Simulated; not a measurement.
Basis sets compared for trans-V(NH3)2(acac)2 (C₁₀H₂₀N₂O₄V). Charge 0, multiplicity 4. Geometry PBE-D4/def2-SVP. The program on 2 threads of AMD EPYC 7R13 on a shared host and a share (18 GiB) of an NVIDIA H100 80GB HBM3; times are rough, and most runs start from earlier orbitals.

Cartesian coordinates in Å:
```
C 0.161 -2.982 -0.016
C -0.326 -4.293 -0.601
C 1.175 -2.994 0.976
C 1.702 -1.845 1.619
C 2.768 -2.009 2.684
C -0.163 2.983 0.017
C 0.328 4.294 0.597
C -1.176 2.994 -0.975
C -1.703 1.845 -1.617
C -2.767 2.008 -2.684
N -1.571 -0.055 1.516
N 1.568 0.054 -1.513
O -0.402 -1.924 -0.482
O 1.346 -0.634 1.373
O 0.399 1.925 0.485
O -1.348 0.633 -1.370
V -0.001 0.000 0.002
H -2.158 0.791 1.520
H -1.164 -0.154 2.455
H -2.191 -0.861 1.360
H 2.172 -0.779 -1.497
H 2.171 0.877 -1.376
H 1.158 0.123 -2.453
H 0.170 -5.176 -0.156
H -1.423 -4.382 -0.457
H -0.158 -4.298 -1.698
H 1.570 -3.972 1.284
H 3.037 -3.066 2.869
H 2.421 -1.553 3.635
H 3.681 -1.449 2.389
H -0.190 5.176 0.176
H 0.197 4.288 1.700
H 1.419 4.398 0.418
H -1.571 3.972 -1.284
H -3.040 3.065 -2.866
H -3.678 1.443 -2.394
H -2.416 1.557 -3.636
```

Single mean-field runs in def2-TZVP are fitted with def2-universal-jkfit.

Binding counts from free atoms (C triplet, N quartet, O triplet, V quartet, H doublet) in the same basis, without a counterpoise term.

```csv
level,functions,energy (Eh),HOMO (eV),LUMO (eV),binding per atom (eV),wall time
PBE-D4/def2-SVP,355,-1745.8661,-1.81,-1.59,–,9.5 s
PBE0-D4/def2-SVP,355,-1745.9286,-3.51,-0.63,4.49,8 s
```

Task: Estimate the rows for PBE-D4/def2-TZVP (with forces), PBE0-D4/def2-TZVP.

Result: 
```json
{"level": "PBE-D4/def2-TZVP (with forces)", "functions": "661", "energy (Eh)": "-1746.8868", "HOMO (eV)": "-2.06", "LUMO (eV)": "-1.87", "binding per atom (eV)": "–", "wall time": "9.5 s"}
{"level": "PBE0-D4/def2-TZVP", "functions": "661", "energy (Eh)": "-1746.9345", "HOMO (eV)": "-3.71", "LUMO (eV)": "-0.87", "binding per atom (eV)": "–", "wall time": "6 s"}
```
